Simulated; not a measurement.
CNO (SMILES N#C[O]), doublet, at a GFN2-xTB geometry.

The input:
Input:
```yaml
crystal:
  periodic: [false, false, false]
  atoms:
    - {symbol: O, position_ang: [-0.00000000, -0.00000000, -1.11938575]}
    - {symbol: C, position_ang: [0.00000000, 0.00000000, 0.04267568]}
    - {symbol: N, position_ang: [0.00000000, 0.00000000, 1.24271884]}
basis:
  gaussian:
    orbitals: def2-SVPD
hamiltonian:
  xc: hf
magnetization: {spin_polarized: true, initial_magnetization: 1}
```

### Question
What is the computed number of basis functions (HF/def2-SVPD)?

### Answer
63

### Question
Give the total energy at the level HF/def2-SVPD.

### Answer
-167.0026 Eh

### Question
What <S^2> does HF/def2-SVPD give?

### Answer
0.837
